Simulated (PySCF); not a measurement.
B3LYP has the VWN-RPA correlation part, as in Gaussian. 

Method: B3LYP-D3(BJ)/def2-TZVP run with PySCF.

```python
import json, numpy as np
from pyscf import gto, dft
from fastk import lowrank_exchange
atoms = """
N      2.016045    -0.106982     0.107421
C      0.866302    -0.067704     0.078105
C     -0.598105     0.034332     0.064737
O     -1.301125    -0.834628    -0.368117
H     -0.987665     0.975594     0.484111
"""
def scf(charge, spin, dm0=None):
    mol = gto.M(atom=atoms, basis='def2-tzvp', ecp={}, charge=charge, spin=spin, verbose=4, max_memory=5040)
    mf = dft.KS(mol, xc='b3lyp').density_fit(auxbasis="def2-universal-jkfit")
    mf.disp = 'd3bj'
    mf.grids.level = 3
    mf.conv_tol = 1e-8
    mf.max_cycle = 60
    mf.kernel(dm0)
    if not mf.converged:
        mf = mf.newton().run(mf.mo_coeff, mf.mo_occ).undo_soscf()
    return mf
mf = scf(0, 0)
lowrank_exchange(mf)  # same exchange matrices as the stock routine, built faster for response steps
e, occ = np.ravel(mf.mo_energy), np.ravel(mf.mo_occ)
ev = 27.211386245988
occupied, empty = np.sort(e[occ > 0]) * ev, np.sort(e[occ == 0]) * ev
print("highest occupied levels (eV):", np.round(occupied[-6:], 3))
print("lowest empty levels (eV):", np.round(empty[:6], 3))
res = dict(converged=bool(mf.converged), energy=mf.e_tot, dispersion=float(mf.get_dispersion()) if mf.do_disp() else 0.0, nlc=bool(mf.do_nlc()), nao=mf.mol.nao, cycles=mf.cycles,
           occupied=occupied[-8:].tolist(), empty=empty[:8].tolist(), dipole=mf.dip_moment().tolist(), s2=float(mf.spin_square()[0]),
           mulliken=mf.mulliken_pop(verbose=3)[1].tolist(), meta_lowdin=mf.mulliken_meta(verbose=3)[1].tolist())
mf.grids = dft.gen_grid.Grids(mf.mol).set(level=1).build()  # coarser grid for the response steps
for singlet, n in ((True, 6), (False, 3)):
    td = mf.TDA(); td.singlet = singlet; td.nstates = n; td.conv_tol = 1e-4; td.kernel(); td.analyze(verbose=3)
    res["singlets" if singlet else "triplets"] = dict(e=(td.e * ev).tolist(), converged=np.ravel(td.converged).tolist(), f=td.oscillator_strength().tolist() if singlet else None)
dm = mf.make_rdm1()
res["vertical"] = []
for charge, spin in [(1, 1)]:
    ion = scf(charge, spin, np.array([dm / 2, dm / 2]) if dm.ndim == 2 else dm.sum(0))
    res["vertical"].append(dict(charge=charge, spin=spin, energy=ion.e_tot, converged=bool(ion.converged), s2=float(ion.spin_square()[0]), homo=float(np.ravel(ion.mo_energy)[np.ravel(ion.mo_occ) > 0].max() * ev)))
json.dump(res, open("result.json", "w"))
```

Output (fastk is a local helper that only speeds up exchange builds; the second block of atomic charges is the meta-Löwdin one):

```
nuclear repulsion = 89.0480932256444
number of shells = 48
number of NR pGTOs = 192
number of NR cGTOs = 130
basis = def2-tzvp
ecp = {}

******** <class 'pyscf.df.df_jk.DFRKS'> ********
method = DFRKS
initial guess = minao
damping factor = 0
level_shift factor = 0
DIIS = <class 'pyscf.scf.diis.CDIIS'>
diis_start_cycle = 1
diis_space = 8
diis_damp = 0
SCF conv_tol = 1e-08
SCF conv_tol_grad = None
SCF max_cycles = 60
direct_scf = False
XC library pyscf.dft.libxc version 7.1.2
    S. Lehtola, C. Steigemann, M. J. T. Oliveira, and M. A. L. Marques,  SoftwareX 7, 1–5 (2018)
XC functionals = b3lyp
    P. J. Stephens, F. J. Devlin, C. F. Chabalowski, and M. J. Frisch,  J. Phys. Chem. 98, 11623 (1994)
radial grids:
    Treutler-Ahlrichs [JCP 102, 346 (1995); DOI:10.1063/1.469408] (M4) radial grids

becke partition: Becke, JCP 88, 2547 (1988); DOI:10.1063/1.454033
grids dens level: 3
symmetrized grids: False
small_rho_cutoff = 0
Initial guess from minao.
tot grids = 66032
******** <class 'pyscf.df.df.DF'> ********
auxbasis = def2-universal-jkfit
Calc dispersion correction with DFTD3.
Parameters: xc=b3lyp, version=d3bj, atm=False
init E= -207.329124678659
  HOMO = -0.352708948949861  LUMO = -0.155049200006356  gap/eV = 5.37860
cycle= 1 E= -206.670729648252  delta_E= 0.658  |g|= 0.884  |ddm|= 2.04
  HOMO = -0.200238868892409  LUMO = -0.0750765562762012  gap/eV = 3.40584
cycle= 2 E= -205.859872886342  delta_E= 0.811  |g|= 2.21  |ddm|= 2.37
  HOMO = -0.323075580831375  LUMO = -0.120976948980346  gap/eV = 5.49938
cycle= 3 E= -206.82603657361  delta_E= -0.966  |g|= 0.0828  |ddm|= 1.86
  HOMO = -0.332607476398298  LUMO = -0.128021728188742  gap/eV = 5.56706
cycle= 4 E= -206.826293517233  delta_E= -0.000257  |g|= 0.0743  |ddm|= 0.109
  HOMO = -0.327327318571527  LUMO = -0.124188436415917  gap/eV = 5.52769
cycle= 5 E= -206.827143294009  delta_E= -0.00085  |g|= 0.0405  |ddm|= 0.0535
  HOMO = -0.329504649248147  LUMO = -0.123774828987106  gap/eV = 5.59819
cycle= 6 E= -206.827488772851  delta_E= -0.000345  |g|= 0.00575  |ddm|= 0.0272
  HOMO = -0.329371574796401  LUMO = -0.123355444492709  gap/eV = 5.60598
cycle= 7 E= -206.827495117069  delta_E= -6.34e-06  |g|= 0.0018  |ddm|= 0.00376
  HOMO = -0.329732703171764  LUMO = -0.123583970365988  gap/eV = 5.60959
cycle= 8 E= -206.827495747271  delta_E= -6.3e-07  |g|= 0.0004  |ddm|= 0.00199
  HOMO = -0.329710802757322  LUMO = -0.123549145252387  gap/eV = 5.60994
cycle= 9 E= -206.827495780405  delta_E= -3.31e-08  |g|= 6.13e-05  |ddm|= 0.000228
  HOMO = -0.329711164275484  LUMO = -0.12354948002897  gap/eV = 5.60995
cycle= 10 E= -206.82749578127  delta_E= -8.64e-10  |g|= 9.98e-06  |ddm|= 7.33e-05
  HOMO = -0.329712112825433  LUMO = -0.123549421910568  gap/eV = 5.60997
Extra cycle  E= -206.82749578126  delta_E= 1.01e-11  |g|= 1.27e-05  |ddm|= 1.52e-05
converged SCF energy = -206.82749578126
highest occupied levels (eV): [-13.879 -12.79  -11.285 -10.512 -10.445  -8.972]
lowest empty levels (eV): [-3.362 -0.482  0.795  1.661  2.127  3.375]
Calc dispersion correction with DFTD3.
Parameters: xc=b3lyp, version=d3bj, atm=False
Dipole moment(X, Y, Z, Debye): -1.50489,  1.75334,  0.75157
 ** Mulliken atomic charges  **
charge of    0N =      0.03899
charge of    1C =     -0.17043
charge of    2C =      0.20147
charge of    3O =     -0.19337
charge of    4H =      0.12335
 ** Mulliken atomic charges  **
charge of    0N =     -0.14317
charge of    1C =      0.06917
charge of    2C =      0.27093
charge of    3O =     -0.31465
charge of    4H =      0.11773
tot grids = 23136

******** <class 'pyscf.tdscf.rks.TDA'> for <class 'pyscf.df.df_jk.DFRKS'> ********
nstates = 6 singlet
deg_eia_thresh = 1.000e-03
wfnsym = None
conv_tol = 0.0001
eigh lindep = 1e-12
eigh level_shift = 0
eigh max_cycle = 100

Excitation energies (eV)
[3.79070981 5.61368788 6.62983103 6.83152351 7.28729473 8.06435487]

** Singlet excitation energies and oscillator strengths **
Excited State   1:      3.79071 eV    327.07 nm  f=0.0005
Excited State   2:      5.61369 eV    220.86 nm  f=0.0000
Excited State   3:      6.62983 eV    187.01 nm  f=0.1085
Excited State   4:      6.83152 eV    181.49 nm  f=0.0107
Excited State   5:      7.28729 eV    170.14 nm  f=0.0024
Excited State   6:      8.06435 eV    153.74 nm  f=0.0000

******** <class 'pyscf.tdscf.rks.TDA'> for <class 'pyscf.df.df_jk.DFRKS'> ********
nstates = 3 triplet
deg_eia_thresh = 1.000e-03
wfnsym = None
conv_tol = 0.0001
eigh lindep = 1e-12
eigh level_shift = 0
eigh max_cycle = 100

Excitation energies (eV)
[3.13493002 4.5996289  5.25587618]

** Triplet excitation energies and oscillator strengths **
Excited State   1:      3.13493 eV    395.49 nm  f=0.0000
Excited State   2:      4.59963 eV    269.55 nm  f=0.0000
Excited State   3:      5.25588 eV    235.90 nm  f=0.0000

nuclear repulsion = 89.0480932256444
number of shells = 48
number of NR pGTOs = 192
number of NR cGTOs = 130
basis = def2-tzvp
ecp = {}

******** <class 'pyscf.df.df_jk.DFUKS'> ********
method = DFUKS
initial guess = minao
damping factor = 0
level_shift factor = 0
DIIS = <class 'pyscf.scf.diis.CDIIS'>
diis_start_cycle = 1
diis_space = 8
diis_damp = 0
SCF conv_tol = 1e-08
SCF conv_tol_grad = None
SCF max_cycles = 60
direct_scf = False
number electrons alpha = 14  beta = 13
XC library pyscf.dft.libxc version 7.1.2
    S. Lehtola, C. Steigemann, M. J. T. Oliveira, and M. A. L. Marques,  SoftwareX 7, 1–5 (2018)
XC functionals = b3lyp
    P. J. Stephens, F. J. Devlin, C. F. Chabalowski, and M. J. Frisch,  J. Phys. Chem. 98, 11623 (1994)
radial grids:
    Treutler-Ahlrichs [JCP 102, 346 (1995); DOI:10.1063/1.469408] (M4) radial grids

becke partition: Becke, JCP 88, 2547 (1988); DOI:10.1063/1.454033
grids dens level: 3
symmetrized grids: False
small_rho_cutoff = 0
tot grids = 66032
******** <class 'pyscf.df.df.DF'> ********
auxbasis = def2-universal-jkfit
Calc dispersion correction with DFTD3.
Parameters: xc=b3lyp, version=d3bj, atm=False
init E= -206.82749578126
  alpha nocc = 14  HOMO = -0.329709509801624  LUMO = -0.123549136490304
  beta  nocc = 13  HOMO = -0.383859546354403  LUMO = -0.329709509801624

WARN: HOMO -0.329709509801624 >= LUMO -0.329709509801624

cycle= 1 E= -206.299340941613  delta_E= 0.528  |g|= 0.435  |ddm|= 0.614
  alpha nocc = 14  HOMO = -0.599380898707205  LUMO = -0.489977502957483
  beta  nocc = 13  HOMO = -0.615685400839229  LUMO = -0.590171106658541
  HOMO = -0.599380898707  LUMO = -0.590171106659  gap/eV = 0.25061
cycle= 2 E= -205.255309826169  delta_E= 1.04  |g|= 1.49  |ddm|= 1.09
  alpha nocc = 14  HOMO = -0.699178846438989  LUMO = -0.43926347987416
  beta  nocc = 13  HOMO = -0.693922632219981  LUMO = -0.586587449280294
  HOMO = -0.69392263222  LUMO = -0.58658744928  gap/eV = 2.92074
cycle= 3 E= -206.321418801962  delta_E= -1.07  |g|= 0.401  |ddm|= 0.997
  alpha nocc = 14  HOMO = -0.658804090242478  LUMO = -0.427642643112144
  beta  nocc = 13  HOMO = -0.643119131575269  LUMO = -0.563045754763269
  HOMO = -0.643119131575  LUMO = -0.563045754763  gap/eV = 2.17891
cycle= 4 E= -206.386721681875  delta_E= -0.0653  |g|= 0.118  |ddm|= 0.231
  alpha nocc = 14  HOMO = -0.62863209484758  LUMO = -0.41073335755668
  beta  nocc = 13  HOMO = -0.625187009312362  LUMO = -0.544009402511232
  HOMO = -0.625187009312  LUMO = -0.544009402511  gap/eV = 2.20896
cycle= 5 E= -206.391787429434  delta_E= -0.00507  |g|= 0.0476  |ddm|= 0.0846
  alpha nocc = 14  HOMO = -0.637298289531832  LUMO = -0.415076095683993
  beta  nocc = 13  HOMO = -0.63452820254772  LUMO = -0.539937395014817
  HOMO = -0.634528202548  LUMO = -0.539937395015  gap/eV = 2.57395
cycle= 6 E= -206.392980765247  delta_E= -0.00119  |g|= 0.0121  |ddm|= 0.0401
  alpha nocc = 14  HOMO = -0.636254244557533  LUMO = -0.415880639533739
  beta  nocc = 13  HOMO = -0.63373384507354  LUMO = -0.538650217303562
  HOMO = -0.633733845074  LUMO = -0.538650217304  gap/eV = 2.58736
cycle= 7 E= -206.393097606671  delta_E= -0.000117  |g|= 0.00854  |ddm|= 0.0194
  alpha nocc = 14  HOMO = -0.635894746021105  LUMO = -0.415834626118773
  beta  nocc = 13  HOMO = -0.633467901677788  LUMO = -0.538383313215057
  HOMO = -0.633467901678  LUMO = -0.538383313215  gap/eV = 2.58738
cycle= 8 E= -206.393139335678  delta_E= -4.17e-05  |g|= 0.00414  |ddm|= 0.00744
  alpha nocc = 14  HOMO = -0.635232254132175  LUMO = -0.416425945416385
  beta  nocc = 13  HOMO = -0.632910544673661  LUMO = -0.538509571468321
  HOMO = -0.632910544674  LUMO = -0.538509571468  gap/eV = 2.56878
cycle= 9 E= -206.393157139421  delta_E= -1.78e-05  |g|= 0.000986  |ddm|= 0.00635
  alpha nocc = 14  HOMO = -0.635185329940588  LUMO = -0.416437171205171
  beta  nocc = 13  HOMO = -0.632916657829689  LUMO = -0.53845831430047
  HOMO = -0.63291665783  LUMO = -0.5384583143  gap/eV = 2.57034
cycle= 10 E= -206.393159639167  delta_E= -2.5e-06  |g|= 0.000477  |ddm|= 0.00238
  alpha nocc = 14  HOMO = -0.635222509932776  LUMO = -0.416438103071666
  beta  nocc = 13  HOMO = -0.632990165807769  LUMO = -0.538453899066198
  HOMO = -0.632990165808  LUMO = -0.538453899066  gap/eV = 2.57246
cycle= 11 E= -206.393160362729  delta_E= -7.24e-07  |g|= 0.000364  |ddm|= 0.00118
  alpha nocc = 14  HOMO = -0.63517119159848  LUMO = -0.416480483283522
  beta  nocc = 13  HOMO = -0.63298058204444  LUMO = -0.538467186766283
  HOMO = -0.632980582044  LUMO = -0.538467186766  gap/eV = 2.57184
cycle= 12 E= -206.393160680604  delta_E= -3.18e-07  |g|= 8.08e-05  |ddm|= 0.0011
  alpha nocc = 14  HOMO = -0.635164324641231  LUMO = -0.416475004312549
  beta  nocc = 13  HOMO = -0.632989049475799  LUMO = -0.53846422765093
  HOMO = -0.632989049476  LUMO = -0.538464227651  gap/eV = 2.57215
cycle= 13 E= -206.393160698211  delta_E= -1.76e-08  |g|= 2.24e-05  |ddm|= 0.000283
  alpha nocc = 14  HOMO = -0.635165092585144  LUMO = -0.416478446388883
  beta  nocc = 13  HOMO = -0.632993514805696  LUMO = -0.538463522942681
  HOMO = -0.632993514806  LUMO = -0.538463522943  gap/eV = 2.57229
cycle= 14 E= -206.393160699239  delta_E= -1.03e-09  |g|= 1.02e-05  |ddm|= 5.74e-05
  alpha nocc = 14  HOMO = -0.635165154028775  LUMO = -0.416477288427227
  beta  nocc = 13  HOMO = -0.632994312941376  LUMO = -0.538460664915192
  HOMO = -0.632994312941  LUMO = -0.538460664915  gap/eV = 2.57239
Extra cycle  E= -206.393160699319  delta_E= -8.06e-11  |g|= 1.71e-05  |ddm|= 2.18e-05
converged SCF energy = -206.393160699319  <S^2> = 0.75871743  2S+1 = 2.0086985
```

Cost: around 19 core-seconds (rough).
